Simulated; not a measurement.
Rf3+, 101 electrons, occupied as [Rn] 5f14 7s1.

Method: scalar-relativistic Kohn-Sham, r2SCAN, spin-unpolarised, spherical densities, finite nucleus; meta-GGA in the generalised Kohn-Sham scheme; Fermi nuclear charge, rms radius 5.95 fm (estimated from 0.836 A^(1/3) + 0.57 fm); computed with a radial shooting solver on a logarithmic mesh with Libxc functionals.

Energy parts (eV):
total: -1046659.75
kinetic: 1309202.16
electron-nucleus: -2718729.80
Hartree: 378970.17
exchange-correlation: -16102.27

Orbitals (lengths in bohr, moments of r in powers of bohr; r(max) is where P^2 peaks; r(90%) holds 90 % of the orbital's charge):
\begin{tabular}{lrrrrrr}
orbital & occ. & eigenvalue (eV) & <r^2> & r(max) & <1/r> & r(90%) \\ \hline
1s & 2 & -157837.3 & 0.0001811 & 0.006350 & 156.3 & 0.0211 \\
2s & 2 & -31080.88 & 0.002659 & 0.03946 & 36.95 & 0.0741 \\
2p & 6 & -24492.90 & 0.002577 & 0.03520 & 28.36 & 0.0752 \\
3s & 2 & -8183.663 & 0.01711 & 0.1129 & 13.41 & 0.180 \\
3p & 6 & -6398.883 & 0.01948 & 0.1190 & 11.06 & 0.194 \\
3d & 10 & -5135.482 & 0.01647 & 0.09809 & 10.07 & 0.184 \\
4s & 2 & -2260.296 & 0.07708 & 0.2502 & 5.873 & 0.373 \\
4p & 6 & -1679.274 & 0.09362 & 0.2737 & 4.971 & 0.414 \\
4d & 10 & -1195.355 & 0.1011 & 0.2762 & 4.470 & 0.437 \\
4f & 14 & -719.5783 & 0.09410 & 0.2353 & 4.122 & 0.436 \\
5s & 2 & -558.0321 & 0.3106 & 0.5064 & 2.726 & 0.742 \\
5p & 6 & -370.7811 & 0.4050 & 0.5701 & 2.293 & 0.852 \\
5d & 10 & -201.4394 & 0.5383 & 0.6318 & 1.939 & 0.998 \\
6s & 2 & -107.3098 & 1.454 & 1.049 & 1.173 & 1.62 \\
6p & 6 & -62.3883 & 2.294 & 1.276 & 0.9047 & 2.05 \\
5f & 14 & -46.4308 & 1.037 & 0.7399 & 1.416 & 1.46 \\
7s & 1 & -27.6008 & 8.250 & 2.496 & 0.4638 & 3.86 \\
\end{tabular}

The highest occupied level is 7s at -27.601 eV. For comparison, the ionisation energy in NIST's Atomic Spectra Database is 31.87 eV (theoretical). In exact Kohn-Sham theory the highest level is minus the ionisation energy, but local and semilocal functionals leave it too shallow, through self-interaction and a potential that decays too fast; potentials with the right tail come closer. The electron density at the nucleus is 1.95e+07 e/bohr^3 (large components only). The density falls to 0.001 e/bohr^3 at r = 3.82 bohr. Summed over all electrons, <r^2> = 51.26 bohr^2, which gives a Langevin (diamagnetic) susceptibility term of -40.6 x 10^-6 cm^3/mol.

Beside tabulated values, note that spin-unpolarised runs miss the spin-polarisation part of the exchange energy of open shells, and scalar-relativistic runs lack spin-orbit coupling.

Cost: the calculation behind this took 0.12 s of wall time on one thread (processor not recorded).
